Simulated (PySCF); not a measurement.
## Computed properties of WO₂F, SMILES [O]=[W+](=[O])[F], charge +1, multiplicity 1

WO₂F, SMILES [O]=[W+]([F])=[O], charge +1, multiplicity 1. The structure is a stationary point at r2SCAN-D4/def2-TZVP. The multiplicity is an assumed one; other spin states were not compared. The isomer is the one that the SMILES or the coordinates give; other isomers of the formula were not compared. The def2 effective core potentials stand for the cores of W; spin–orbit coupling is left out. Other conformers were not sampled. All values are computed for the isolated molecule unless a solvent is named; none is compared with measurement here.

**Structure.** The optimised structure has Cs symmetry. All 6 harmonic modes at r2SCAN-D4/def2-TZVP (PySCF) are real, so it is a minimum. With heavy atoms numbered as in [W+:1](=[O:2])(=[O:3])[F:4], the shortest bond between them is W1–O3 at 1.678 Å and the longest W1–F4 at 1.811 Å.

**Vibrations.** The strongest infrared lines (harmonic, unscaled, degenerate partners summed) lie at 1043 cm⁻¹ (89 km/mol, O 90 %, W 10 %), 771 cm⁻¹ (80 km/mol, F 89 %, W 10 %), 1090 cm⁻¹ (19 km/mol, O 93 %). The softest mode is at 254 cm⁻¹ and the zero-point energy is 5.5 kcal/mol.

**Electronic structure.** ωB97X/def2-TZVPD (PySCF) places the frontier levels at -18.53 and -9.10 eV, a gap of 9.43 eV and a mean polarisability of 33.6 bohr³. PBE/def2-TZVPD (PySCF) at the same geometry gives -14.56 and -12.12 eV, so its gap is 6.99 eV narrower. An orbital gap is neither the optical nor the fundamental gap.

**Excitations.** TDDFT-M06-2X/def2-SVPD (PySCF) has S1 at 3.24 eV (383 nm, f = 0.001, dark); the most intense of the 10 singlets computed lies at 5.16 eV (f = 0.01). T1 (TDA) is at 3.08 eV. TDDFT-PBE/def2-SVPD (PySCF) puts S1 at 2.57 eV. So the two functionals disagree on the visible range (under 3.1 eV): TDDFT-M06-2X has no vertical singlet excitation there, while TDDFT-PBE has its S1 there, nearly dark.
